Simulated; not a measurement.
Basis-set series for `[OH][Ge]1([F])[CH2][O]1`. The species carries charge 0 and has multiplicity 1. The geometry is a stationary point of PBE0-D4/def2-TZVP. It is one conformer, not always the lowest.

```
functional       basis  functions  energy (Eh)  HOMO (eV)  LUMO (eV)
   PBE0-D4    def2-SVP        103  -2366.16368      -7.59      -1.18
   PBE0-D4  def2-QZVPP        407  -2366.85406      -7.75      -1.45
   ωB97M-V    def2-SVP        103  -2366.51871      -9.81       0.85
   ωB97M-V  def2-QZVPP        407  -2367.21424      -9.99       0.39
```

(1) Give the rows for def2-TZVPP. (Best estimate.)

Results:

(1) The program gave:
| functional | basis | functions | energy (Eh) | HOMO (eV) | LUMO (eV) |
| --- | --- | --- | --- | --- | --- |
| PBE0-D4 | def2-TZVPP | 214 | -2366.79161 | -7.69 | -1.34 |
| ωB97M-V | def2-TZVPP | 214 | -2367.15413 | -9.93 | 0.62 |

Positive LUMOs are unbound and depend on the basis. Scalar relativity is left out up to krypton.

Wall-clock times of runs on this molecule (8 atoms): PBE0-D4/def2-SVP single point, 2.1 s; B97M-V/def2-TZVPP single point, 11 s; PBE0-D4/def2-QZVPP single point, 15 s; PBE0-D4/def2-TZVP vibrational analysis, 3.7 min. They ran on 4 threads (processor not recorded). The program was a development build.
